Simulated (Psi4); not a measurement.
H$_{4}$Al$_{2}$Cl$_{4}$N$_{2}$, singlet, at a GFN2-xTB geometry (such geometries of metal compounds can be far from the true shape).

Here is a job for Psi4.
```
memory 2 GB

molecule mol {
0 1
  Al    1.403608   -0.050997   -0.003511
  Al   -1.403457    0.051113    0.020575
  N     0.050925    1.390021    0.042111
  H     0.067377    2.029498   -0.751440
  H     0.079508    1.979804    0.872981
  Cl    2.369817   -0.073365    1.780200
  Cl    2.225934   -0.094072   -1.856412
  N    -0.050006   -1.389312    0.061930
  H    -0.080389   -2.039535   -0.722424
  H    -0.063846   -1.967721    0.901130
  Cl   -2.338028    0.097887    1.820595
  Cl   -2.258372    0.069049   -1.817935
}

set basis pcseg-1
set reference rks

energy('cam-b3lyp')
print_variables()
```

Problem. Give the total energy at the level CAM-B3LYP/pcseg-1 (Psi4 1.11).

Solution. -2437.9571 Eh

Problem. What nuclear repulsion energy does CAM-B3LYP/pcseg-1 give?

Solution. 922.0319 Eh

Problem. What number of basis functions does CAM-B3LYP/pcseg-1 give?

Solution. 156

Problem. Give the dipole moment at the level CAM-B3LYP/pcseg-1.

Solution. 0.19 D
